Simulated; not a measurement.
K+, 18 electrons, occupied as [Ar]. All-electron calculation, non-relativistic Kohn-Sham, LDA (Slater exchange, Perdew-Wang correlation), spin-polarised, spherical densities, point nucleus. Program: a radial shooting solver on a logarithmic mesh with Libxc functionals.

Unscreened Slater integrals over Kohn-Sham orbitals (hartree). They are taken over the spin-up orbitals.

\begin{tabular}{lr}
integral & value \\ \hline
F0(3p,3p) & 0.63448 \\
F2(3p,3p) & 0.31557 \\
F0(3p,3s) & 0.66830 \\
G1(3p,3s) & 0.44072 \\
F0(3p,2p) & 0.87140 \\
F2(3p,2p) & 0.15379 \\
G0(3p,2p) & 0.060501 \\
G2(3p,2p) & 0.061527 \\
F0(3p,2s) & 0.85865 \\
G1(3p,2s) & 0.046175 \\
F0(3s,3s) & 0.70769 \\
F0(3s,2p) & 0.94597 \\
G1(3s,2p) & 0.072638 \\
F0(3s,2s) & 0.93490 \\
G0(3s,2s) & 0.058179 \\
F0(2p,2p) & 2.6020 \\
F2(2p,2p) & 1.2132 \\
F0(2p,2s) & 2.4281 \\
G1(2p,2s) & 1.4223 \\
F0(2s,2s) & 2.3138 \\
\end{tabular}

Cost: the calculation behind this took 0.14 s of wall time on one thread (processor not recorded).
